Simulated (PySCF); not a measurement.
Structure problem from calculated spectra and properties.

Formula: C3H9NOSi2.

| Quantity | Value |
| --- | --- |
| 1H NMR | chemical shifts (computed TMS as zero) by class: 5.30 (1 H), 5.25 (1 H), 5.12 (1 H), 0.55 (3 H), 0.51 (3 H) ppm [GIAO PBE0/pcSseg-1] |
| 13C NMR | chemical shifts (computed TMS as zero) by class: 127.9 (1 C), 2.0 (1 C), -0.6 (1 C) ppm [GIAO PBE0/pcSseg-1] |
| NMR, other nuclei | isotropic shieldings of nuclei other than C and H, by class: -87 (1 N), 298 (1 O), 366 (1 Si), 393 (1 Si) ppm [GIAO PBE0/pcSseg-1] |
| UV, strongest line | among the 8 lowest singlet transitions: S6 at 8.07 eV (154 nm, f = 0.084) [TDDFT CAM-B3LYP/def2-SVPD] |
| Rotational structure | rotational constants A, B, C: 2.257, 1.200, 0.851 GHz [GFN2-xTB] |
| Triplet | lowest triplet excitation (Tamm–Dancoff): 6.00 eV [TDA CAM-B3LYP/def2-SVPD] |
| Dipole | 3.08 D [CAM-B3LYP/def2-SVPD] |

Electronic properties: PySCF, gas phase, density fitting. Levels stand in brackets. One conformer (not necessarily the lowest) at the GFN2-xTB geometry, without solvent, vibrations or thermal averaging. NMR values are class means; diastereotopic atoms form classes of their own.

Question: Propose a structure and show how it fits.

Answer: Numbering: `[CH3:1][SiH2:2][O:3][Si@H:4]([CH3:5])[C:6]#[N:7]`. Its formula, C3H9NOSi2, gives 2 degrees of unsaturation: 0 rings and 2 π bonds in the structure found. 3 carbons fall into 3 classes; from least to most shielded: cyano carbon [C6] (127.9 ppm), Si-methyl carbon [C5] (2.0 ppm), Si-methyl carbon [C1] (-0.6 ppm). Hydrogen classes from least to most shielded: 1 H on an oxygen-bound silicon, Si2 (5.30 ppm), 1 H on an oxygen-bound silicon, Si2 (5.25 ppm), 1 H on an oxygen-bound silicon, Si4 (5.12 ppm), 3 H on an Si-methyl carbon, C1 (0.55 ppm, a mean of values up to 1.1 ppm apart in this geometry), 3 H on an Si-methyl carbon, C5 (0.51 ppm, a mean of values up to 0.7 ppm apart in this geometry). The other shieldings belong to: -87 ppm, cyano nitrogen [N7]; 298 ppm, siloxane oxygen [O3]; 366 ppm, oxygen-bound silicon [Si2]; 393 ppm, oxygen-bound silicon [Si4]. The optimised geometry has point group C1 and is an asymmetric top. Structure: `C[SiH2]O[Si@H](C)C#N`. Computed isomers that give other values at the same levels: `COC[SiH2][SiH2]C#N` (13C chemical shifts (computed TMS as zero) by class: 123.8 (1 C), 65.0 (1 C), 60.4 (1 C) ppm); `N#C[C@H]([SiH3])CO[SiH3]` (13C chemical shifts (computed TMS as zero) by class: 123.7 (1 C), 67.4 (1 C), 15.3 (1 C) ppm); `O[Si@@]1(N[SiH3])C=CC1` (13C chemical shifts (computed TMS as zero) by class: 162.3 (1 C), 150.5 (1 C), 38.4 (1 C) ppm). The assignments are read from this structure; whether some other isomer fits the data as well wasn't checked. The mirror image fits equally.

Conformer computed: `[CH3:1][SiH2:2][O:3][Si@H:4]([CH3:5])[C:6]#[N:7]`: C1–Si2–O3–Si4 22°, Si2–O3–Si4–C5 120°.

Wall times with 16 atoms in the input: PBE0/pcSseg-1 NMR shielding (4 runs), 41 to 79 s each; TDDFT CAM-B3LYP/def2-SVPD, 92 s. They ran on one thread of various Arm Neoverse and Intel Xeon processors. Each time covers all that its run computed. The hosts were shared, so the times are rough.
